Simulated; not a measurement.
`[SiH3][CH]1[CH2][GeH2]1` + `O[SiH](O)O` → `O[SiH](O)O[SiH3]` + `[CH2]1[CH2][GeH2]1`  (ligand exchange at the Si–C bond)

Isolated molecules relaxed with PBE0-D4/def2-TZVP; ΔE leaves out vibrations. CBS: MP2 limit from def2 TZ/QZ plus the TZ coupled-cluster correction, frozen cores. DFT in def2-TZVPP. B3LYP here is the variant with VWN-RPA as its local correlation; programs differ in this. For Ge outer-core shells are correlated without core-valence functions, which leaves a few kJ/mol of doubt a bond. Scalar relativity is left out up to krypton. One conformer a species, not always the lowest.

| level | ΔE (kcal/mol) | difference from CCSD(T)/CBS |
| --- | --- | --- |
| PBE-D4 | -18.6 | 2.7 |
| r2SCAN-D4 | -21.4 | -0.1 |
| B3LYP-D4 | -22.7 | -1.4 |
| r2SCAN0-D4 | -21.8 | -0.5 |
| PBE-QIDH | -20.9 | 0.4 |
| PBE | -19.0 | 2.3 |
| BLYP | -22.8 | -1.5 |
| r2SCAN | -21.5 | -0.2 |
| PBE0 | -20.1 | 1.2 |
| BHLYP | -25.1 | -3.8 |
| CCSD(T)/CBS | -21.3 | 0 |

Largest T1 diagnostic among the species: 0.011.

From BLYP to BHLYP (50 % exact exchange), in def2-TZVPP and without D4, ΔE moves by −2.2 kcal/mol. In def2-TZVPP, CCSD(T) changes the Hartree–Fock value by +6.1 kcal/mol (the triples alone add +1.0 kcal/mol) and MP2 changes it by +6.6 kcal/mol. Leaving LDA and LC-ωPBE aside and taking each functional with its dispersion term where it has one, the values, not all of them listed here, spread over 6.1 kcal/mol, from BHLYP-D4 to revPBE-D4. LDA lies +0.9 kcal/mol from PBE without D4.

CCSD(T)/CBS has its own doubt, a few kJ/mol and more with outer-core shells, so smaller differences from it don't rank the levels.

Wall times of runs on species here (8 to 12 atoms): revPBE-D4/def2-TZVPP single point (4 runs), 1.9 to 2.5 s each; PBE0-D4/def2-TZVPP single point (4 runs), 2.9 to 4.3 s each; r2SCAN0-D4/def2-TZVPP single point (4 runs), 3.5 to 7 s each; PBE0-D4/def2-TZVP vibrational analysis (4 runs), 90 s to 3.2 min each. They ran on 2 to 4 threads of Arm Neoverse V1 or Arm Neoverse V2 (where recorded). Some hosts were shared, and the program was a development build.
